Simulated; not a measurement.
A set of 12 reactions (redistribution), with CCSD(T)/CBS values in kJ/mol:

```json
{"reaction": "`B[SiH](F)S` + `[CH3][Zn][CH2]S` → `F[SiH](S)S` + `B[CH2][Zn][CH3]`", "ΔE": "-192.8"}
{"reaction": "`OB(Cl)Cl` + `N[SiH2][GeH2][SH]` → `N[SiH2]B(O)Cl` + `[SH][GeH2][Cl]`", "ΔE": "36.3"}
{"reaction": "`[SiH3]N[SiH2][SeH]` + `N=[C](O)[AlH][F]` → `N=C(O)[SiH2][SeH]` + `[F][AlH][NH][SiH3]`", "ΔE": "-33.5"}
{"reaction": "`O[SiH2]BO[SiH3]` + `BF` → `B[SiH2]O` + `FBO[SiH3]`", "ΔE": "-16.5"}
{"reaction": "`OB(O)O` + `[SiH3][SiH2][SiH2][GeH3]` → `OB(O)[SiH3]` + `O[SiH2][SiH2][GeH3]`", "ΔE": "89.4"}
{"reaction": "`COB(N)O[SiH3]` + `N[Si]F` → `COB(N)N` + `F[Si]O[SiH3]`", "ΔE": "-9.5"}
{"reaction": "`F[SiH](Cl)[SiH2][SiH3]` + `CS[SiH2][GeH3]` → `CS[SiH](F)Cl` + `[SiH3][SiH2][SiH2][GeH3]`", "ΔE": "-25.8"}
{"reaction": "`[CH3][AlH][Se]C` + `C[SiH2][SnH3]` → `[CH3][AlH][SiH2][SnH3]` + `C[Se]C`", "ΔE": "148.6"}
{"reaction": "`[CH3][AlH][Se]C` + `B[Se][SiH2]C` → `C[SiH2][Se][Se]C` + `[BH2][AlH][CH3]`", "ΔE": "228.9"}
{"reaction": "`Cl[SiH2][SiH]1CC1` + `[SiH3]CS` → `[SiH3]C[SiH2]Cl` + `S[SiH]1CC1`", "ΔE": "-118.4"}
{"reaction": "`C=C(N)[SiH2][SiH3]` + `C[O][GaH][CH3]` → `CO[SiH2][SiH3]` + `C=[C](N)[GaH][CH3]`", "ΔE": "-16.8"}
{"reaction": "`[CH3][Nb](=[NH])([OH])[Cl]` + `FB1BC1` → `[CH3][Nb](=[NH])([F])[Cl]` + `OB1BC1`", "ΔE": "-37.2"}
```

Computed with an electronic-structure code on PBE0-D4/def2-TZVP structures; ΔE is electronic, products minus reactants. CCSD(T)/CBS adds triple-zeta CCSD(T) − MP2 to the extrapolated MP2 energy (def2 sets, frozen cores). This one scheme is used for every species. Functionals use def2-TZVPP. B3LYP here is the variant with VWN-RPA as its local correlation; programs differ in this. Elements past krypton have def2 core potentials. For Ga, Ge, Nb, Se, Sn outer-core shells are correlated without core-valence functions, which leaves a few kJ/mol of doubt a bond. Scalar relativity is left out up to krypton. Each species was taken in one conformer, which may not be the lowest. Close contacts that the SMILES don't draw, and that count in the energies: S···B 2.08 Å in `B[SiH](F)S`.

(1) Give the mean, mean absolute and largest difference (level minus CCSD(T)/CBS, kJ/mol) for: B3LYP-D4, ωB97X-V, ωB97M-V, B2PLYP, r2SCAN, PBE0, B3LYP, CCSD(T)/def2-TZVPP, HF/def2-QZVPP, MP2/def2-QZVPP, SCS-MP2/def2-QZVPP, HF/CBS(def2), MP2/CBS(def2), CCSD/CBS(def2). (An estimate is asked.)

The largest T1 diagnostic in the set is 0.020, for `[CH3][Nb](=[NH])([OH])[Cl]` (customary mark 0.02).

CCSD(T)/CBS is a level of theory with its own doubt, and the functionals carry their triple-zeta basis error, so these figures describe this set and don't rank the functionals.

Answers

(1) The program gave:
```csv
level,mean,mean absolute,largest
B3LYP-D4,-0.5,3.3,-13.0
ωB97X-V,-1.3,3.2,-8.7
ωB97M-V,-0.6,2.4,-5.1
B2PLYP,-1.0,1.6,-4.4
r2SCAN,1.2,3.8,11.6
PBE0,1.0,5.1,16.9
B3LYP,-1.8,3.8,-10.1
CCSD(T)/def2-TZVPP,0.0,1.4,-4.5
HF/def2-QZVPP,-8.0,10.1,-44.0
MP2/def2-QZVPP,0.6,3.6,10.3
SCS-MP2/def2-QZVPP,-1.3,2.6,-6.6
HF/CBS(def2),-8.1,10.2,-44.0
MP2/CBS(def2),0.8,3.8,10.2
CCSD/CBS(def2),-1.4,1.8,-6.3
```

Wall-clock times of runs on species here (4 to 14 atoms): PBE0-D4/def2-TZVPP single point (46 runs), 0.3 to 5.5 s each on 2 to 8 threads, plus one NVIDIA H100 GPU for 3 of the runs; B97M-V/def2-TZVPP single point (32 runs), 1.1 to 19 s each on 2 to 8 threads, plus one NVIDIA H100 GPU for one of the runs; CCSD(T)/def2-QZVPP single point (4 runs), 4.8 s to 3.8 min each on 2 threads, plus one NVIDIA H100 GPU for 2 of the runs; wB97M-V/def2-TZVPP single point (46 runs), 1.1 to 24 s each on 2 to 8 threads, plus one NVIDIA H100 GPU for 3 of the runs; PBE0-D4/def2-TZVP relaxation (46 runs), 1.9 s to 2 min each on 2 to 8 threads, plus one NVIDIA H100 GPU for 3 of the runs; PBE0-D4/def2-TZVP vibrational analysis (32 runs), 2.1 s to 3.8 min each on 2 to 8 threads, plus one NVIDIA H100 GPU for one of the runs. They ran on various AMD EPYC, Arm Neoverse and Intel Xeon processors (where recorded). Some hosts and some GPUs were shared, and the program was a development build.
